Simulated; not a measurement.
The numbers below are computed, except where a source is named.
Cu15+, 14 electrons, occupied as [Ne] 3s2 3p2.

Level of theory: scalar-relativistic Kohn-Sham, PBE, spin-unpolarised, spherical densities, point nucleus (a radial shooting solver on a logarithmic mesh with Libxc functionals).

Energy parts (eV):
part                      energy
total                 -42026.836
kinetic                42712.802
electron-nucleus      -93183.989
Hartree                 9843.512
exchange-correlation   -1399.160

Orbitals (lengths in bohr, moments of r in powers of bohr):
orbital  occ.  eigenvalue (eV)     <r^2>
1s          2        -9379.805  0.003655
2s          2        -1577.017   0.06386
2p          6        -1434.741   0.05089
3s          2        -540.1725    0.4143
3p          2        -496.0119    0.4098

The highest occupied level is 3p at -496.01 eV. The density falls to 0.001 e/bohr^3 at r = 1.49 bohr.

The run behind this took 0.08 s on one thread (processor not recorded).
